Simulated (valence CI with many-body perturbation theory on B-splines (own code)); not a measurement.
The numbers below are computed, except where a source is named.
Run record, Mc⁶⁶⁺

Method: configuration interaction combined with many-body perturbation theory (CI+MBPT): three valence electrons over a frozen Dirac-Fock core [Kr] 4d10, radial functions for each j: 8 s, 8 p, 9 d, 9 f, 6 g, 3 h, 2 i, with the one-electron correlation potential Σ1 (screened to all orders), the two-electron term Σ2, the three-electron term Σ3, Breit, model QED; selected single and double excitations, second order for the rest, scaled by the run's own slope (own B-spline code, finite nucleus).

Command, and the settings that its task file holds:

```sh
python run_cv.py task.json out
```

```
atom Mc  Z=115  mass_number=290  rms_radius_fm=6.1036
core [Kr] 4d10
valence 4f3
avg = 1
basis = L
breit = 1
cap = 40000
capref = 1200
cscale = 1
de = 0.0
dress = 0
eps = 2e-08
extrap = 1
h = 0.27
hh = 1
l2 = 3
lcore = 6
maxit = 60
n2 = 5
natural = 1
nlev = 60
nno = [5, 5, 6, 7, 5, 3, 2]
nroot = 26
nsp = [3, 3, 3, 2, 1, 0, 0]
pt2 = 1
qed = 1
rpa = 1
s1 = 1
s2 = 1
s3 = 1
screen = 1
tol = 2e-05
whole = 1
```

It took 78 s on 1 thread of Intel(R) Xeon(R) Processor @ 2.30GHz, with other jobs on the host.

Log. The first blocks belong to the next ion, which gives the ionisation energy. Fields: 2J, parity (1 odd), roots, reference size, generating configurations, candidates as configurations/state functions, variational space P, stored matrix elements, Davidson steps; e2 is the range of second-order energies in hartree. The first line gives the box (bohr), its intervals, the orbitals and the steps of their self-consistent field. Window is the range of levels sought, series limit the energy at which the first omitted orbital would enter, core excitation an estimate of the first excitation out of the core, left out the lowest levels not solved, and shifts from estimates the range by which levels moved from their first estimate, all in cm⁻¹.

```
rmax 2.2 intervals 55 orbitals 82 references ['4f3', '4f2 5s', '4f2 5p', '4f2 5d', '4f 5s2'] scf 2 t 1.4
2J=8 par=0 roots 2 ref 27 generators 2 cand 1189/1189 P 752/752 nnz 0 it 0
2J=8 par=0 roots 2 ref 27 generators 2 cand 464/464 P 968/968 nnz 0 it 0
   second order: generators 4 cand 248/248 e2 -0.00000 -0.00000
2J=4 par=0 roots 2 ref 41 generators 3 cand 1149/1149 P 776/776 nnz 0 it 0
2J=4 par=0 roots 2 ref 41 generators 3 cand 414/414 P 1014/1014 nnz 0 it 0
   second order: generators 3 cand 176/176 e2 -0.00000 -0.00000
2J=0 par=0 roots 2 ref 15 generators 2 cand 333/333 P 338/338 nnz 0 it 0
2J=0 par=0 roots 2 ref 15 generators 2 cand 10/10 P 344/344 nnz 0 it 0
   second order: generators 2 cand 4/4 e2 -0.00000 -0.00000
reference levels 686, estimated 41, window 1488226 1/cm; series limit 21505783, core excitation 3479359
2J=9 par=1 roots 7 ref 55 generators 4 cand 2795/9672 P 1799/7082 nnz 1.4e+07 it 5
2J=9 par=1 roots 7 ref 55 generators 4 cand 1519/5145 P 2496/9550 nnz 2.4e+07 it 5
   second order: generators 4 cand 822/2677 e2 -0.00001 -0.00000
2J=3 par=1 roots 6 ref 49 generators 4 cand 2392/6211 P 1853/5214 nnz 7.3e+06 it 4
2J=3 par=1 roots 6 ref 49 generators 4 cand 1375/3546 P 2448/6842 nnz 1.2e+07 it 4
   second order: generators 4 cand 780/1918 e2 -0.00001 -0.00000
2J=5 par=1 roots 7 ref 62 generators 4 cand 2769/8923 P 1887/6889 nnz 1.3e+07 it 4
2J=5 par=1 roots 7 ref 62 generators 4 cand 1487/4594 P 2546/9081 nnz 2.1e+07 it 4
   second order: generators 5 cand 2456/8070 e2 -0.00001 -0.00001
2J=11 par=1 roots 5 ref 42 generators 3 cand 2545/8167 P 1576/6036 nnz 1e+07 it 4
2J=11 par=1 roots 5 ref 42 generators 3 cand 1524/4673 P 2193/8129 nnz 1.8e+07 it 4
   second order: generators 3 cand 907/2580 e2 -0.00001 -0.00000
2J=13 par=1 roots 3 ref 26 generators 2 cand 2055/6013 P 1350/4558 nnz 5.8e+06 it 4
2J=13 par=1 roots 3 ref 26 generators 2 cand 1388/3975 P 1897/6301 nnz 1.1e+07 it 4
   second order: generators 2 cand 841/2232 e2 -0.00001 -0.00000
2J=7 par=1 roots 7 ref 64 generators 3 cand 2871/10068 P 1795/7272 nnz 1.4e+07 it 5
2J=7 par=1 roots 7 ref 64 generators 3 cand 1594/5355 P 2518/9800 nnz 2.5e+07 it 5
   second order: generators 4 cand 2498/8498 e2 -0.00001 -0.00001
2J=15 par=1 roots 3 ref 16 generators 3 cand 1426/3724 P 1241/3765 nnz 4.1e+06 it 3
2J=15 par=1 roots 3 ref 16 generators 3 cand 1000/2471 P 1622/4902 nnz 6.9e+06 it 4
   second order: generators 3 cand 619/1334 e2 -0.00000 -0.00000
2J=1 par=1 roots 2 ref 26 generators 2 cand 1832/2988 P 1483/2598 nnz 1.9e+06 it 4
2J=1 par=1 roots 2 ref 26 generators 2 cand 1341/2144 P 1964/3450 nnz 3.2e+06 it 4
   second order: generators 2 cand 860/1292 e2 -0.00001 -0.00000
2J=17 par=1 roots 1 ref 6 generators 1 cand 1130/2635 P 795/2201 nnz 0 it 4
2J=17 par=1 roots 1 ref 6 generators 1 cand 892/1957 P 1061/2887 nnz 2.5e+06 it 4
   second order: generators 1 cand 626/1271 e2 -0.00000 -0.00000
left out: unestimated 6452890, estimated none, shifts from estimates -7 to 8
operators 4.1
```

The Davidson iterations converged.

No measured spectrum was set against this ion. As an estimate, large intervals hold to a few tenths of a per cent, small ones and those within an open d or f shell to about a per cent. Core correlation moves these levels by up to 13000 cm⁻¹, and in measured spectra 5 to 20 % of such shifts remained as error; rates that hang on mixing are uncertain with them. Only levels of the ground parity were solved; by the run's estimate the other parity begins above the list, which can be wrong where configurations are misplaced. The start configuration was taken from a lighter ion of the sequence.

```
Valence energy                            : -511.1501 hartree
Ionisation energy                         : 4529.8 eV
Reference configurations for the orbitals : 4f3, 4f2 5s, 4f2 5p, 4f2 5d, 4f 5s2
Radial orbitals                           : 82
Box radius                                : 2.229 bohr
Largest variational space                 : 9800
Lowest levels                             : (4f5/2^3) J=9/2 0.000, (4f5/2^3) J=3/2 10.711, (4f5/2^3) J=5/2 17.809, (4f5/2^2 4f7/2) J=11/2 [a] 49.216, (4f5/2^2 4f7/2) J=9/2 [a] 54.427, (4f5/2^2 4f7/2) J=13/2 58.580, (4f5/2^2 4f7/2) J=5/2 [a] 58.837, (4f5/2^2 4f7/2) J=7/2 [a] 59.235, (4f5/2^2 4f7/2) J=3/2 [a] 59.274, (4f5/2^2 4f7/2) J=15/2 63.233, (4f5/2^2 4f7/2) J=7/2 [b] 64.539, (4f5/2^2 4f7/2) J=5/2 [b] 67.105, (4f5/2^2 4f7/2) J=1/2 67.186, (4f5/2^2 4f7/2) J=3/2 [b] 67.273 eV
```

Levels are named by their leading jj configuration (3d3/2^4 stands for four electrons in 3d with j = 3/2), which in mixed levels can hold well under half, so a name can repeat and another be missing. Letters in brackets count levels of one name in rising energy.
